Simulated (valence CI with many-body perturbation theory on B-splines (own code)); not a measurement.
Forbidden lines of Ds LXII

Computed by relativistic CI+MBPT: three valence electrons over a frozen Dirac-Fock core [Kr] 4d10, a basis of 7 s, 7 p, 7 d, 7 f, 4 g, 2 h functions for each j, with the one-electron correlation potential Σ1 (screened to all orders), the two-electron term Σ2, the three-electron term Σ3, Breit, model QED; selected single and double excitations, second order for the rest, scaled by the run's own slope (own B-spline code, finite nucleus).

The last digits are not significant, and no measured levels were compared; by estimate large intervals hold to a few tenths of a per cent, small ones and those within an open d or f shell to about a per cent. The list stops below the first excitations out of the core. Only levels of the ground parity were solved; by the run's estimate the other parity begins above the list, which can be wrong where configurations are misplaced. The start configuration was taken from a lighter ion of the sequence.

Lines 1 to 50 of 120 in falling wavelength, among levels below 2603700 cm⁻¹, chosen from the decays that carry over 1 % of a level's rate. Wavelengths and rates use the calculated energies. Electric multipoles are in the length gauge, E1 and E2 with the static RPA response of the core. Weak lines are less certain than strong ones. Lines between different terms over intervals too small for the method are left out, as are lines whose strength nearly cancels. The highest levels of a list are the least certain. Branching is blank where the lifetime is uncertain.

Levels are named by their leading jj configuration (3d3/2^4 stands for four electrons in 3d with j = 3/2), which in mixed levels can hold well under half, so a name can repeat and another be missing. Letters in brackets count levels of one name in rising energy.

| λ vac (nm) | Upper | Lower | Type | A (s⁻¹) | Branch % |
| --- | --- | --- | --- | --- | --- |
| 297.6 | (4f5/2^2 4f7/2) J=9/2 [b] | (4f5/2^2 4f7/2) J=11/2 [b] | M1 | 2.31e+02 | 1.9 |
| 280.7 | (4f5/2^2 4f7/2) J=15/2 | (4f5/2^2 4f7/2) J=13/2 | M1 | 2.96e+02 | 100.0 |
| 189.6 | (4f5/2^3) J=5/2 | (4f5/2^3) J=3/2 | M1 | 3.77e+01 | 90.9 |
| 174.3 | (4f5/2^2 4f7/2) J=9/2 [b] | (4f5/2^2 4f7/2) J=7/2 [b] | M1 | 1.76e+03 | 14.2 |
| 148.5 | (4f5/2^2 4f7/2) J=11/2 [b] | (4f5/2^2 4f7/2) J=13/2 | M1 | 4.73e+02 | 2.1 |
| 142.2 | (4f5/2^2 4f7/2) J=13/2 | (4f5/2^2 4f7/2) J=11/2 [a] | M1 | 3.87e+03 | 98.8 |
| 102.1 | (4f5/2^2 4f7/2) J=11/2 [b] | (4f5/2^2 4f7/2) J=9/2 [a] | M1 | 1.13e+03 | 5.1 |
| 80.11 | (4f5/2^2 4f7/2) J=7/2 [c] | (4f5/2^2 4f7/2) J=9/2 [b] | M1 | 3.15e+03 | 3.6 |
| 76.02 | (4f5/2^2 4f7/2) J=9/2 [b] | (4f5/2^2 4f7/2) J=9/2 [a] | M1 | 2.06e+03 | 16.6 |
| 75.37 | (4f5/2^3) J=5/2 | (4f5/2^3) J=9/2 | E2 | 3.74e+00 | 9.0 |
| 72.65 | (4f5/2^2 4f7/2) J=11/2 [b] | (4f5/2^2 4f7/2) J=11/2 [a] | M1 | 1.25e+03 | 5.6 |
| 61.82 | (4f5/2^2 4f7/2) J=7/2 [c] | (4f5/2^2 4f7/2) J=5/2 [b] | M1 | 1.80e+04 | 20.3 |
| 58.74 | (4f5/2 4f7/2^2) J=7/2 [c] | (4f5/2 4f7/2^2) J=7/2 [a] | M1 | 6.11e+03 | 1.4 |
| 58.39 | (4f5/2^2 4f7/2) J=9/2 [b] | (4f5/2^2 4f7/2) J=11/2 [a] | M1 | 4.66e+02 | 3.8 |
| 57.89 | (4f5/2 4f7/2^2) J=5/2 [c] | (4f5/2 4f7/2^2) J=5/2 [b] | M1 | 1.04e+04 | 1.6 |
| 54.89 | (4f5/2^2 4f7/2) J=7/2 [c] | (4f5/2^2 4f7/2) J=7/2 [b] | M1 | 2.33e+03 | 2.6 |
| 53.72 | (4f5/2 4f7/2^2) J=5/2 [c] | (4f5/2 4f7/2^2) J=3/2 [b] | M1 | 2.91e+04 | 4.4 |
| 47.86 | (4f5/2 4f7/2^2) J=7/2 [b] | (4f5/2^2 4f7/2) J=7/2 [c] | M1 | 9.47e+04 | 13.2 |
| 45.29 | (4f5/2^2 4f7/2) J=7/2 [c] | (4f5/2^2 4f7/2) J=7/2 [a] | M1 | 1.16e+03 | 1.3 |
| 44.60 | (4f5/2^2 4f7/2) J=7/2 [c] | (4f5/2^2 4f7/2) J=5/2 [a] | M1 | 1.07e+04 | 12.1 |
| 43.38 | (4f7/2^3) J=15/2 | (4f5/2 4f7/2^2) J=17/2 | M1 | 1.57e+04 | 1.2 |
| 41.67 | (4f5/2 4f7/2^2) J=9/2 [c] | (4f5/2^2 4f7/2) J=7/2 [c] | M1 | 2.42e+04 |  |
| 40.42 | (4f5/2^2 4f7/2) J=5/2 [a] | (4f5/2^3) J=5/2 | M1 | 4.34e+04 | 9.4 |
| 39.90 | (4f5/2^2 4f7/2) J=3/2 [a] | (4f5/2^3) J=5/2 | M1 | 2.79e+04 | 6.4 |
| 39.87 | (4f5/2^2 4f7/2) J=7/2 [a] | (4f5/2^3) J=5/2 | M1 | 1.49e+04 | 11.2 |
| 39.19 | (4f5/2 4f7/2^2) J=11/2 [a] | (4f5/2^2 4f7/2) J=11/2 [b] | M1 | 3.40e+04 | 5.7 |
| 38.33 | (4f5/2 4f7/2^2) J=9/2 [b] | (4f5/2^2 4f7/2) J=9/2 [b] | M1 | 1.51e+05 | 16.1 |
| 37.35 | (4f5/2 4f7/2^2) J=13/2 [a] | (4f5/2^2 4f7/2) J=13/2 | M1 | 1.15e+05 | 9.0 |
| 37.04 | (4f5/2 4f7/2^2) J=7/2 [c] | (4f5/2^2 4f7/2) J=7/2 [c] | M1 | 1.14e+05 | 26.1 |
| 36.80 | (4f5/2 4f7/2^2) J=3/2 [a] | (4f5/2^2 4f7/2) J=3/2 [b] | M1 | 1.94e+04 | 2.0 |
| 36.62 | (4f5/2 4f7/2^2) J=3/2 [a] | (4f5/2^2 4f7/2) J=5/2 [b] | M1 | 5.68e+04 | 5.8 |
| 35.47 | (4f5/2 4f7/2^2) J=7/2 [a] | (4f5/2^2 4f7/2) J=7/2 [b] | M1 | 7.48e+04 | 7.7 |
| 35.47 | (4f5/2 4f7/2^2) J=11/2 [b] | (4f5/2^2 4f7/2) J=9/2 [b] | M1 | 1.14e+05 | 22.0 |
| 35.02 | (4f5/2 4f7/2^2) J=15/2 | (4f5/2^2 4f7/2) J=15/2 | M1 | 2.75e+05 | 47.0 |
| 34.55 | (4f5/2^2 4f7/2) J=7/2 [b] | (4f5/2^3) J=5/2 | M1 | 5.53e+05 | 97.9 |
| 33.78 | (4f5/2 4f7/2^2) J=5/2 [a] | (4f5/2^2 4f7/2) J=3/2 [b] | M1 | 6.08e+04 | 9.9 |
| 33.32 | (4f5/2^2 4f7/2) J=5/2 [a] | (4f5/2^3) J=3/2 | M1 | 4.17e+05 | 90.6 |
| 33.07 | (4f7/2^3) J=9/2 | (4f5/2 4f7/2^2) J=9/2 [b] | M1 | 6.53e+04 | 5.0 |
| 32.97 | (4f5/2^2 4f7/2) J=3/2 [a] | (4f5/2^3) J=3/2 | M1 | 4.06e+05 | 93.6 |
| 32.80 | (4f7/2^3) J=15/2 | (4f5/2 4f7/2^2) J=15/2 | M1 | 3.42e+05 | 26.9 |
| 32.71 | (4f5/2 4f7/2^2) J=9/2 [a] | (4f5/2^2 4f7/2) J=7/2 [a] | M1 | 2.35e+05 | 22.3 |
| 32.44 | (4f5/2^2 4f7/2) J=11/2 [a] | (4f5/2^3) J=9/2 | M1 | 8.19e+05 | 100.0 |
| 32.39 | (4f7/2^3) J=11/2 | (4f5/2 4f7/2^2) J=11/2 [b] | M1 | 2.64e+05 | 19.9 |
| 32.27 | (4f5/2^2 4f7/2) J=5/2 [b] | (4f5/2^3) J=5/2 | M1 | 3.20e+05 | 60.9 |
| 32.13 | (4f5/2^2 4f7/2) J=3/2 [b] | (4f5/2^3) J=5/2 | M1 | 1.81e+05 | 95.8 |
| 31.69 | (4f5/2 4f7/2^2) J=11/2 [b] | (4f5/2^2 4f7/2) J=11/2 [b] | M1 | 3.32e+05 | 63.9 |
| 31.62 | (4f5/2 4f7/2^2) J=1/2 | (4f5/2^2 4f7/2) J=3/2 [b] | M1 | 5.06e+05 | 82.7 |
| 31.54 | (4f5/2 4f7/2^2) J=1/2 | (4f5/2^2 4f7/2) J=1/2 | M1 | 6.36e+04 | 10.4 |
| 31.46 | (4f5/2 4f7/2^2) J=5/2 [a] | (4f5/2^2 4f7/2) J=7/2 [b] | M1 | 9.27e+04 | 15.1 |
| 31.42 | (4f5/2 4f7/2^2) J=9/2 [b] | (4f5/2^2 4f7/2) J=7/2 [b] | M1 | 6.59e+05 | 70.4 |

The run behind this took 54 s (wall time) on one thread of Intel Xeon at 2.3 GHz. The host was shared with other jobs, which can slow a run.
